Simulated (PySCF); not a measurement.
# Unknown compound

The spectra below were simulated for a compound C7H12OSi.

$^{1}$H NMR (600 MHz, computed): δ 6.70 (d, 1H), 6.58 (m, 1H), 6.35 (d, 1H), 6.03 (br s, 1H), 5.48 (br s, 1H), 4.87 (m, 1H), 4.50 (q, 2H), 4.47 (m, 1H), 0.27 (t, 3H).

$^{13}$C{$^{1}$H} NMR (computed): δ 157.5 (CH), 154.7 (CH), 145.6 (C), 133.8 (CH2), 123.6 (CH), 97.2 (CH2), -9.8 (CH3).

How the numbers were obtained: σ from GIAO-PBE0/pcSseg-1, GFN2-xTB structure, in PySCF 2.14.0 with density-fitted response routines (no solvent, equivalent nuclei averaged, relativity neglected, one computed conformer).

Shifts are taken against calculated references (same method and geometry level): $^{1}$H (σref 31.72), $^{13}$C (σref 186.93) against TMS.

Choose the structure that fits.
A. C#C[C@](C)([SiH2]C)C(C)=O
B. C#C[SiH2]OC/C=C/CC
C. CC(C)OC1=CC=C[SiH2]1
D. C=CO/C=C/C(=C)[SiH2]C
E. CCC1=C[SiH2]C=COC1
F. C=C(C)[C@@]1(C(C)=O)C[SiH2]1

Results:

D. 

- Rings plus π bonds: 3 (no ring in the answer).
- 7 carbon signals for 7 carbons: no two carbons are equivalent.
- Carbon types of the structure: 1 × C, 3 × CH, 2 × CH2, 1 × CH3, leaving 2 H on heteroatoms.
- δC 157.5, 154.7: alkene carbon bearing oxygen; an sp2 carbon further deshielded by the attached heteroatom.
- δC 145.6: fully substituted alkene carbon; the olefinic region.
- δC 133.8: terminal =CH2 carbon; as expected for a trigonal carbon in a double bond.
- δC 123.6, 97.2: β carbon of an enol-ether or enamine type C=C.
- δH 6.35, 4.87, 4.47: hydrogen on a β carbon of an enol-ether or enamine type C=C.

The others: C#C[C@](C)([SiH2]C)C(C)=O would give 6 signals for carbon-bound and other non-exchanging H, not 9; C#C[SiH2]OC/C=C/CC would give 7 signals for carbon-bound and other non-exchanging H, not 9; C=C(C)[C@@]1(C(C)=O)C[SiH2]1 would give 8 signals for carbon-bound and other non-exchanging H, not 9; CCC1=C[SiH2]C=COC1 would give 7 signals for carbon-bound and other non-exchanging H, not 9; CC(C)OC1=CC=C[SiH2]1 would give 6 carbon signals, not 7.

Shifts are as computed. Against solution values, carbons near 30 ppm lie about +3 ppm off and those near 130 ppm about +5 ppm. Of 1309 compounds with measured shifts, 239 miss one by over three times the rms of a fit or turn the order of signals round; such compounds aren't used in these exercises. No couplings were computed; multiplicities are counted from neighbouring protons, with m where these are inequivalent, close in shift, in a saturated or five-membered ring or joined by F or P, and br s for small geminal =CH2 splittings.

Time and hardware: 6 timed runs behind this (PBE0/pcSseg-1 NMR shielding; inputs of 21 atoms) took 36 s to 2.8 min of wall time each (median 92 s), on one thread of various Arm Neoverse and Intel Xeon processors. The hosts were shared with other jobs.
